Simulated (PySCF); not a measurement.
Spectrum to structure. Method used: PySCF, TDDFT PBE0/def2-SVPD, vertical, gas phase, core orbitals frozen in the response. Geometries: PBE0-D3(BJ)/def2-SVP, one conformer each.

```tsv
state	λ (nm)	f
S1	216.1	0.035
S2	205.4	0.0010
S3	186.8	0.146
S4	183.4	0.228
S5	181.5	0.0080
S6	172.7	0.047
S7	166.6	0.0054
S8	163.0	0.030
S9	159.5	0.0098
S10	156.5	0.030
```

Triplets computed (Tamm–Dancoff): 4.04, 5.19, 5.82, 6.19 eV.

Orbital energies (eV): HOMO-3 -9.09, HOMO-2 -8.80, HOMO-1 -7.36, HOMO -6.95, LUMO -0.18, LUMO+1 0.37, LUMO+2 1.39.

Question: Which structure fits? All have the formula C2H7BN2.
A. `CC#[N+][BH2-]N`
B. `C=CB(N)N`
C. `N#C[B@H-]([NH3+])C`
D. `C[NH2+][BH2-]C#N`

Answer: B. Its S1 lies at 5.74 eV; the nearest of the others has S1 at 6.31 eV. S1 is HOMO→LUMO (98%). Löwdin shares by element: HOMO nitrogen 77%, boron 9%; LUMO carbon 63%, boron 12%, nitrogen 6% or more (atoms not listed hold the other 20%). At the same level the other candidates give, for their lowest levels:
- `C[B@@H-]([NH3+])C#N`: 196 nm (f 0.005); 177 nm (f 0.033); 169 nm (f 0.008); 165 nm (f 0.005); 160 nm (f 0.015); T1 5.98 eV; HOMO -8.11, LUMO -0.67 eV
- `C[NH2+][BH2-]C#N`: 194 nm (f 0.005); 172 nm (f 0.032); 167 nm (f 0.007); 160 nm (f 0.007); 157 nm (f 0.036); T1 5.99 eV; HOMO -8.10, LUMO -0.50 eV
- `CC#[N+][BH2-]N`: 258 nm (f 0.032); 255 nm (f 0.000); 233 nm (f 0.012); 212 nm (f 0.001); 200 nm (f 0.004); T1 4.50 eV; HOMO -6.14, LUMO -0.25 eV

Shape of the structure used: `[CH2:1]=[CH:2][B:3]([NH2:4])[NH2:5]`: C1–C2–B3–N4 -153°, H–N4–B3–C2 5°, H–N4–B3–C2 178°, H–N5–B3–C2 10°, H–N5–B3–C2 -178°.

Cost: 4 timed runs behind this (TDDFT PBE0/def2-SVPD; inputs of 12 atoms) took 39 to 64 s of wall time each, on one thread (processor not recorded).
